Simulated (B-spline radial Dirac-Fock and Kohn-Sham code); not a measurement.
These are calculated numbers from a radial B-spline solver; the model is relaxed Dirac-Fock hole states (ΔSCF) with Breit and QED corrections and a finite nucleus. Free atoms and ions in their tabulated ground configurations, energies from the vacuum level.

Q: Order these levels by binding energy, lowest first.
A. Fm⁺ 4p3/2
B. Pm⁵⁺ 3d5/2
C. Ga⁶⁺ 2s
D. Cm⁴⁺ 4p1/2
E. Cm⁺ 4p3/2
F. Yb 3s

A: B (1109.9 eV), E (1230.9 eV), A (1395.4 eV), C (1444.5 eV), D (1562.0 eV), F (2402.7 eV).

Q: Order these levels by binding energy, lowest first.
A. Yb²⁺ 4p1/2
B. Au⁷⁺ 4p3/2
C. Rb⁵⁺ 3p1/2
D. Pa⁵⁺ 4d3/2
E. Hs³⁺ 5p1/2
F. Bh⁺ 5s

A: C (330.7 eV), A (416.3 eV), E (599.6 eV), F (648.5 eV), B (673.0 eV), D (816.6 eV).

Q: Order these levels by binding energy, lowest first.
A. Cf²⁺ 6p3/2
B. Se³⁺ 3d3/2
C. Po²⁺ 5d3/2
D. At²⁺ 6s
E. Re⁺ 4f7/2
F. Db⁴⁺ 5f5/2

A: A (39.96 eV), D (41.76 eV), E (57.03 eV), C (60.58 eV), F (71.79 eV), B (101.9 eV).
